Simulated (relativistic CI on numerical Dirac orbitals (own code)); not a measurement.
# Sensitivity of the levels of Cm XXIV to α and to the nuclear radius

Method of calculation: Dirac-Coulomb-Breit CI, KLI orbitals optimised for each configuration, derivatives by finite differences, unscaled Slater integrals, QED left out (own radial code, finite nucleus).

Configuration list (outside the closed core [Kr] 4d10 4f14): 5s2 5p6 5d5, 5s2 5p6 5d4 5f, 5s2 5p4 5d7, 5s2 5p6 5d4 6s, 5s 5p6 5d6, 5s2 5p6 5d3 6s2, 5p6 5d7, 5p6 5d5 6s2. Levels of other configurations are missing.

With x = (α/α₀)² − 1 an excitation energy changes as ω = ω₀ + qx; K = 2q/ω₀ is the relative enhancement. Terms are leading LS components, so labels can repeat. The field-shift factor is F = δν/δ⟨r²⟩ for the transition from the lowest level.

Lowest level 5s2 5p6 5d5 4P_5/2.

```
              Level  ω₀ (cm⁻¹)  q (cm⁻¹)     K  F (GHz/fm²)
 5s2 5p6 5d5 6S_5/2      84366    106400  2.52           15
 5s2 5p6 5d5 4G_7/2     110230    104400  1.89         15.1
 5s2 5p6 5d5 4D_3/2     110958    105600   1.9         14.1
5s2 5p6 5d5 2H_11/2     117266    104200  1.78         16.1
 5s2 5p6 5d5 4G_9/2     124949    106800  1.71         15.9
 5s2 5p6 5d5 4D_5/2     129282    110100   1.7         16.3
 5s2 5p6 5d5 4P_1/2     133129    115600  1.74           16
 5s2 5p6 5d5 2F_7/2     139629    106500  1.53         14.6
 5s2 5p6 5d5 2D_3/2     167202    118400  1.42         18.9
 5s2 5p6 5d5 6S_5/2     191635    208500  2.18         28.5
 5s2 5p6 5d5 4D_7/2     209638    213700  2.04         29.2
5s2 5p6 5d5 2I_11/2     215234    212300  1.97         30.6
 5s2 5p6 5d5 4G_9/2     217214    212100  1.95         29.7
 5s2 5p6 5d5 4D_1/2     220515    216000  1.96           30
 5s2 5p6 5d5 4P_3/2     223638    215900  1.93         29.8
 5s2 5p6 5d5 2F_5/2     228212    213600  1.87         30.1
5s2 5p6 5d5 2I_13/2     228871    212400  1.86         31.6
 5s2 5p6 5d5 2H_9/2     241091    214400  1.78         30.6
 5s2 5p6 5d5 2G_7/2     245895    213700  1.74         30.9
 5s2 5p6 5d5 4F_5/2     245933    214200  1.74           31
 5s2 5p6 5d5 2D_3/2     249464    210300  1.69         26.8
 5s2 5p6 5d5 4P_1/2     258521    214200  1.66         29.7
 5s2 5p6 5d5 2G_7/2     261294    215300  1.65           32
```

At this charge energies of transitions that change n are usually good to better than 1 %, and those within a shell (Δn = 0) to a few per cent. Terms inside the open d or f shell come out 10 to 20 % too wide with unscaled integrals.
